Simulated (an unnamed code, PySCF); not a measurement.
In(H)2(iPr) (C₃H₉In), SMILES [InH2][CH](C)C.

Coordinates come from a B3LYP-D3(BJ)/def2-SVP optimisation. The structure was generated by enumeration; whether it is a known compound was not checked. The def2 effective core potentials stand for the cores of In; spin–orbit coupling is left out.

Vertical ionisation energy (IE) and electron affinity (EA) in eV. Rows of orbital energies are one-electron estimates. Where ΔSCF, EOM or ADC give a negative EA the extra electron is unbound and the value depends on the basis.

| level | IE | EA |
|---|---|---|
| −ε(HOMO), −ε(LUMO), B3LYP/def2-TZVP (PySCF) | ___ | ___ |
| −ε(HOMO), −ε(LUMO), PBE/def2-TZVP (PySCF) | 5.68 | 2.35 |
| ΔSCF, PBE0/def2-SVPD (unnamed code), final states of multiplicity 2 and 2 | 8.63 | 0.12 |
| ΔSCF, PBE/def2-SVPD (unnamed code), final states of multiplicity 2 and 2 | 8.49 | 0.16 |

Problem. Fill in the missing entries. (Estimate from the structure and the level; the computed values follow.)

Solution. 
- −ε(HOMO), −ε(LUMO), B3LYP/def2-TZVP (PySCF), IE: 6.58
- −ε(HOMO), −ε(LUMO), B3LYP/def2-TZVP (PySCF), EA: 1.91

Problem. What vertical singlet–triplet gap does ΔSCF give with PBE0/def2-SVPD (unnamed code) and with PBE/def2-SVPD (unnamed code)? (The exact figures need the calculation; the answer reports its results.)

Solution. 3.62 and 3.46 eV (triplet above singlet where positive).
